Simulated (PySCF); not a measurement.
B(H)(F)2(HOMe) (CH5BF2O), SMILES CO.FBF (of its parts, which are bonded in the computed structure), neutral, multiplicity 1.

Geometry: PBE0-D3(BJ)/def2-SVP. The structure was generated by enumeration; whether it is a known compound was not checked.

Two levels are set side by side: PBE/def2-TZVP (PySCF) and HF/def2-TZVP (PySCF). Same geometry, gas phase. Differences are taken from unrounded values.

```
quantity                         HF
---------------------------  ------
orbital gap (eV)              16.00
highest occupied level (eV)  -13.02
lowest empty level (eV)        2.98
dipole moment (D)              4.94
mean polarisability (bohr³)    31.2
```

Q: What does PBE give, and how far is it from HF? (The exact figures need the calculation; the answer reports its results.)

A: 
| quantity | PBE | PBE minus HF |
|---|---|---|
| orbital gap (eV) | 6.56 | -9.45 |
| highest occupied level (eV) | -7.31 | 5.72 |
| lowest empty level (eV) | -0.75 | -3.73 |
| dipole moment (D) | 4.67 | -0.27 |
| mean polarisability (bohr³) | 36.3 | 5.0 |

PBE's occupied levels lie high since its potential decays too fast outside the molecule; exact exchange lowers them and widens the gap. Loosely held outer electrons make PBE densities more polarisable. Differences between two approximate levels are no errors against the true value.

Rough cost on one machine, each run with all the roots and properties that it gave: HF against PBE about 1/3.
